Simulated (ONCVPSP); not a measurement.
## Scattering properties, ONCV potential for neptunium

```json
{
 "Element": "Np (Z = 93)",
 "Generator": "ONCVPSP 4.0.1",
 "Type": "optimised norm-conserving Vanderbilt (ONCV)",
 "Functional": "PBEsol",
 "Relativity": "scalar-relativistic",
 "Frozen core": "[Xe] 4f14 5d10",
 "Valence charge": "15",
 "Reference configuration": "5f4 6s2 6p6 6d1 7s2",
 "Partial waves": "6s+7s: rc 2.20 bohr, ncon 4, nbas 9, qcut 5.2 1/bohr, 2 projectors; 6p: rc 3.05 bohr, ncon 3, nbas 6, qcut 5 1/bohr, 1 projector; 6d: rc 4.00 bohr, ncon 4, nbas 9, qcut 4.1 1/bohr, 1 projector; 5f: rc 1.55 bohr, ncon 4, nbas 8, qcut 11.5 1/bohr, 3 projectors, debl 3.2 Ha",
 "Local potential": "polynomial inside 1.25 bohr (lpopt 5, dvloc0 -1 Ha)",
 "Core correction": "Teter function, fcfact 3.25, rcfact 1.1"
}
```

The phase is arctan(r·R′/R) of the radial function R(r), unwrapped; energies in Ha, scanned from -3 to 5 Ha. A pole is an energy at which the radial function vanishes at the test radius. The pseudo phase is shifted by a multiple of π to meet the all-electron one at the reference energy, and phase errors are pseudo minus all-electron; the curves can meet again beyond the range given. Levels narrower than the energy grid can be missing from the lists of poles. Where the grid stepped over a known ghost or core level, its pole and its step of π were put in at the level’s energy.

For each channel, where are the poles, and over which energies does the pseudopotential scatter like the atom?

```csv
channel,radius (bohr),reference energy (Ha),"poles, all-electron","poles, pseudo",unbroken range about the reference energy with phases within 0.05 rad,phase error 1 Ha above the reference energy (rad)
s,2.24,-0.16,"-1.54, 4.15","-1.54, 3.96",the whole range,-0.003
p,3.09,-0.88,"-0.79, 1.90","-2.59, -0.79, 1.69, 4.95",-2.6 to 0.1,-0.057
d,4.07,-0.08,"0.05, 1.44, 3.69","0.05, 0.18, 1.52, 3.82",below 0.1,-3.103
f,1.57,-0.16,0.97,0.97,the whole range,-0.000
```

Note: ghosts flagged at negative energy: s at -168.0 eV, p at -70.6 eV; GHOST(+) flagged for d at 4.3 eV. A true bound ghost makes a file unfit for plane-wave use.

Phases in the d channel:

```json
{"E (Ha)": "-2.98", "all-electron": "1.458", "pseudo": "1.458"}
{"E (Ha)": "-2.54", "all-electron": "1.447", "pseudo": "1.447"}
{"E (Ha)": "-2.10", "all-electron": "1.432", "pseudo": "1.432"}
{"E (Ha)": "-1.66", "all-electron": "1.412", "pseudo": "1.412"}
{"E (Ha)": "-1.22", "all-electron": "1.378", "pseudo": "1.378"}
{"E (Ha)": "-0.78", "all-electron": "1.309", "pseudo": "1.309"}
{"E (Ha)": "-0.34", "all-electron": "1.002", "pseudo": "1.001"}
{"E (Ha)": "0.10", "all-electron": "-1.641", "pseudo": "-1.667"}
{"E (Ha)": "0.54", "all-electron": "-3.134", "pseudo": "-5.905"}
{"E (Ha)": "0.98", "all-electron": "-4.553", "pseudo": "-7.664"}
{"E (Ha)": "1.42", "all-electron": "-4.707", "pseudo": "-7.830"}
{"E (Ha)": "1.86", "all-electron": "-4.824", "pseudo": "-7.932"}
{"E (Ha)": "2.30", "all-electron": "-5.431", "pseudo": "-8.195"}
{"E (Ha)": "2.74", "all-electron": "-7.646", "pseudo": "-10.666"}
{"E (Ha)": "3.18", "all-electron": "-7.789", "pseudo": "-10.906"}
{"E (Ha)": "3.62", "all-electron": "-7.846", "pseudo": "-10.974"}
{"E (Ha)": "4.06", "all-electron": "-7.894", "pseudo": "-11.022"}
{"E (Ha)": "4.50", "all-electron": "-7.972", "pseudo": "-11.089"}
{"E (Ha)": "4.94", "all-electron": "-8.476", "pseudo": "-11.392"}
```

The phases are scanned on a grid, which can step over a narrow ghost, so a range of agreement may be shorter than given.

Run time: the ONCVPSP run behind this took 5.1 s of wall time on one thread (processor not recorded).
